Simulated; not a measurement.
Several starts with the same atoms were relaxed. CH9NSi2, drawn as CN[SiH2][SiH3]. Multiplicity 1 throughout.

Atoms are numbered as in this geometry, which each start damages in one way:

```xyz
13

C     -1.5112     1.0251    -0.2762
N     -1.2319    -0.3851    -0.5369
Si     0.0993    -0.9528     0.5315
Si     2.0536    -0.1358    -0.1814
H     -2.3500     1.3567    -0.9237
H     -1.8055     1.1863     0.7849
H     -0.6256     1.6493    -0.5228
H     -2.0836    -0.9300    -0.2704
H      0.1581    -2.4213     0.4912
H     -0.1457    -0.5203     1.9159
H      3.1360    -0.6408     0.6762
H      2.0229     1.3328    -0.1191
H      2.2836    -0.5641    -1.5690
```
Charge 0, spin multiplicity 1.

Method: PBE0/def2-TZVP, restricted.

|  | start | first stationary point | final structure | point group | ΔE (kcal/mol) |
|---|---|---|---|---|---|
| A | positions of C1 and Si3 exchanged | minimum | [SiH3]CN[SiH3] | C1 | 6.0 |
| B | all coordinates scaled by 1.20 | minimum | same bonds | C1 | 0.0 |
| C | positions of C1 and N2 exchanged | minimum | lost C–H, C–H, C–H, N–Si …; formed C–Si, C–H, N–H, N–H … (bonds: 1 C–H, 1 C–N, 1 C–Si, 3 H–N, 5 H–Si, 1 Si–Si) | C1 | 63.7 |
| D | all coordinates scaled by 0.85 | minimum | same bonds | C1 | 0.0 |
| E | bond Si3-H10 stretched by 0.5 A | minimum | same bonds | C1 | 0.0 |

ΔE is the electronic energy of the final structure above the lowest one found. Bonds are judged by distance (1.2 times the sum of covalent radii, 1.32 for bridging hydrogen, 1.5 where pieces are held stiffly; atoms across a flat four-ring of two O, N, S or halogen bridges, and doubly bridged s-block atoms, are not joined). These are local relaxations, not a global search.
